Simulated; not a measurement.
A set of 12 reactions (ligand exchange), with CCSD(T)/CBS values in kJ/mol:

```tsv
reaction	ΔE
`OB(S)[SiH2]Cl` + H₂S → `OB(S)S` + `[SiH3]Cl`	-78.1
`F[SiH](F)[SiH3]` + H–F → `F[SiH](F)F` + SiH₄	-171.7
`C[O][SnH2][SH]` + H₂Se → `[SH][SnH2][SeH]` + CH₃OH	-63.8
`[SeH][SiH]1BC1` + HBr → `Br[SiH]1BC1` + H₂Se	-26.7
`C[Si](F)(F)[SiH3]` + `[OH][AlH2]` → `C[Si](F)(F)[O][AlH2]` + SiH₄	-162.2
`N[SiH](N)F` + CH₃SH → `CS[SiH](N)F` + NH₃	5.4
`C[CH2][In]([NH2])[CH](C)C` + HCl → `C[CH2][In]([NH2])[Cl]` + `CCC`	-168.8
`OB(S)[SiH2]Cl` + `C=CN[SiH2]Cl` → `C=CN([SiH2]Cl)[SiH2]Cl` + `OBS`	-80.6
`[CH3][Sb]([NH2])[SiH3]` + `[OH][GeH]([F])[SH]` → `[OH][GeH]([F])[S][SiH3]` + `[CH3][SbH][NH2]`	-32.2
`BC(C)Br` + `BNCC` → `BN(B)CC` + `CCBr`	-75.4
`N[SiH](N)F` + CH₃OH → `CO[SiH](N)N` + H–F	45.9
`[SiH3]N[SiH2][SiH2]Cl` + `O[SiH3]` → `[SiH3]N[SiH2]O[SiH3]` + `[SiH3]Cl`	-134.0
```

Program: an electronic-structure code. Geometries: PBE0-D4/def2-TZVP. ΔE: electronic, gas phase. CCSD(T)/CBS adds triple-zeta CCSD(T) − MP2 to the extrapolated MP2 energy (def2 sets, frozen cores). This one scheme is used for every species. DFT in def2-TZVPP. B3LYP here is the variant with VWN-RPA as its local correlation; programs differ in this. def2 core potentials past Kr. For Br, Ge, In, Sb, Se, Sn outer-core shells are correlated without core-valence functions, which leaves a few kJ/mol of doubt a bond. Scalar relativity is left out up to krypton. One conformer a species, not always the lowest. Close contacts that the SMILES don't draw, and that count in the energies: Br···B 2.28 Å in `BC(C)Br`.

Give the mean, mean absolute and largest difference (level minus CCSD(T)/CBS, kJ/mol) for: B3LYP-D4, ωB97X-V, ωB97M-V, PBE, r2SCAN, PBE0, B3LYP, HF/def2-TZVPP, MP2/def2-TZVPP, SCS-MP2/def2-TZVPP, CCSD/def2-TZVPP, CCSD(T)/def2-TZVPP, MP2/def2-QZVPP, SCS-MP2/def2-QZVPP. (Best estimate.)

Computed: 
| level | mean | mean absolute | largest |
| --- | --- | --- | --- |
| B3LYP-D4 | 0.8 | 2.5 | -8.6 |
| ωB97X-V | 0.4 | 3.9 | -10.0 |
| ωB97M-V | -1.4 | 2.7 | -6.9 |
| PBE | 10.9 | 13.4 | 30.8 |
| r2SCAN | 1.6 | 5.2 | -14.4 |
| PBE0 | 5.4 | 9.3 | 20.8 |
| B3LYP | 1.1 | 6.1 | -18.5 |
| HF/def2-TZVPP | -13.7 | 19.2 | -45.2 |
| MP2/def2-TZVPP | -3.5 | 4.4 | -9.5 |
| SCS-MP2/def2-TZVPP | -4.3 | 6.2 | -13.5 |
| CCSD/def2-TZVPP | -1.6 | 3.7 | -7.5 |
| CCSD(T)/def2-TZVPP | 0.1 | 2.1 | 5.2 |
| MP2/def2-QZVPP | -3.8 | 4.1 | -8.6 |
| SCS-MP2/def2-QZVPP | -4.6 | 5.9 | -12.0 |

The largest T1 diagnostic in the set is 0.013, for `OBS` (customary mark 0.02).

CCSD(T)/CBS is a level of theory with its own doubt, and the functionals carry their triple-zeta basis error, so these figures describe this set and don't rank the functionals.

Wall-clock times of runs on species here (2 to 21 atoms): PBE0-D4/def2-TZVPP single point (41 runs), 0.15 to 23 s each on 2 to 4 threads, plus one NVIDIA H100 GPU for 5 of the runs; wB97X-V/def2-TZVPP single point (41 runs), 0.4 to 23 s each on 2 to 4 threads, plus one NVIDIA H100 GPU for 5 of the runs; PBE0-D4/def2-TZVP relaxation (41 runs), 0.6 s to 4 min each on 2 to 4 threads, plus one NVIDIA H100 GPU for 6 of the runs; PBE0-D4/def2-TZVP vibrational analysis (29 runs), 1.2 s to 4.9 min each on 2 to 4 threads, plus one NVIDIA H100 GPU for one of the runs. They ran on various AMD EPYC, Arm Neoverse and Intel Xeon processors (where recorded). Some hosts and some GPUs were shared, so the times are rough. The program was a development build.
